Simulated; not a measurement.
Species: Zr+. Configuration: [Kr] 4d2 5s1 (the NIST ground configuration). Method: scalar-relativistic Kohn-Sham, PBE, spin-polarised, spherical densities, finite nucleus; open shells are filled with parallel spins first (spin-orbit coupling, left out, can overturn this in heavy ions); Fermi nuclear charge, rms radius 4.2694 fm; computed with a radial shooting solver on a logarithmic mesh with Libxc functionals.

Local quantities along the radius. ELF = 1/(1 + alpha^2) is the electron localisation function; alpha = (tau - tau_W)/tau_unif compares the Pauli kinetic energy density with that of the uniform gas (summed over spins); 4 pi r^2 rho is in e/bohr. tau is taken from the large components.

r (bohr)	ELF	alpha	4 pi r^2 rho
0.003038	0.999	0.02278	4.978
0.004084	0.999	0.02510	8.063
0.005448	0.999	0.02890	12.54
0.007324	0.999	0.03545	19.01
0.009847	0.998	0.04700	27.39
0.01324	0.995	0.06885	36.87
0.0178	0.987	0.1145	45.42
0.02393	0.953	0.2218	50.08
0.03217	0.804	0.4941	48.85
0.04326	0.459	1.085	43.97
0.05816	0.305	1.509	42.80
0.07757	0.488	1.025	50.52
0.1043	0.741	0.5912	60.65
0.1402	0.739	0.5937	57.60
0.1885	0.400	1.226	42.51
0.2535	0.316	1.473	37.66
0.3408	0.676	0.6916	45.19
0.4581	0.773	0.5412	39.59
0.616	0.484	1.032	20.47
0.8281	0.201	1.992	10.20
1.105	0.657	0.7223	9.307
1.485	0.752	0.5744	6.772
1.997	0.427	1.159	3.031
2.684	0.292	1.556	1.233
3.609	0.445	1.116	0.5493
4.852	0.411	1.197	0.1614
6.524	0.131	2.575	0.02178
8.771	0.006	13.03	0.0009480

On this mesh the ELF has minima near r = 0.058, 0.22, 0.83, 2.7 bohr, which separate the shells, and maxima near 0.12 (0.78), 0.46 (0.77), 1.3 (0.78), 4.2 (0.47).

The calculation behind this needed 0.3 s of wall time on one thread (processor not recorded).
